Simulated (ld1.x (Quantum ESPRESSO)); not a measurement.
PBE PAW dataset for francium, scalar-relativistic all-electron reference.

francium (Fr), PAW, made with ld1.x (Quantum ESPRESSO) 7.5 (PBE, scalar-relativistic). Core [Xe] 4f14 5d10, reference 6s2 6p6 6d0.5 7s0.5 7p0. Waves: 6s (bound): rcut 2.30, rcutus 2.75 bohr; 7s (bound): rcut 2.30, rcutus 2.75 bohr; 6p (bound): rcut 3.40, rcutus 4.05 bohr; 7p (bound, empty): rcut 3.40, rcutus 4.05 bohr; 6d (bound): rcut 3.80, rcutus 4.30 bohr; 6d channel at 4.6 Ry: rcut 3.80, rcutus 4.30 bohr. Local part: all-electron potential smoothed inside 3.18 bohr (lloc = -2). Core correction: Bessel-smoothed model core, default radius (core density twice the valence density). Augmentation charge: BESSEL, radius 2.25 bohr.

All-electron outer shells of the reference configuration (PBE, scalar-relativistic, ld1.x):

```csv
shell,level (eV),outermost node (bohr),outermost maximum (bohr)
5p,-143.90,0.44,0.79
5d,-57.97,0.47,0.90
6s,-28.79,0.88,1.58
6p,-12.54,1.01,1.93
7s,-2.37,2.12,4.52
7p,-0.80,2.80,7.18
6d,-0.44,1.29,4.36
```

Does the generator finish with these settings?

Yes, a potential is produced and its reference levels are reproduced.

Estimate the cutoffs (Ry, on a coarse ladder) from which the occupation-weighted sum of valence levels, in a spherical-Bessel basis at the reference potential, stays within 10 and 1 mRy of its value at 400 Ry.

8 Ry and 10 Ry.

Does the potential have ghost states?

No extra level below or beside the all-electron valence levels (s, p, d, f tested).

Is the overlap operator S = 1 + Σ q|β⟩⟨β| positive definite (Bessel basis up to 400 Ry)?

Yes: its lowest eigenvalue is 0.09 (s channel).

Its largest configuration-test error is +7.3 meV (6s2 6p6 6d0 7s0 7p1). Test run stopped at test 6 of 7 (negative rho), 1 before it not solved. Not counted: 6s2 6p5 6d0 7s1 7p0 (solver errors, printed error -305 eV).

Run time: the run behind this took 4 s (wall time) on one thread (processor not recorded).
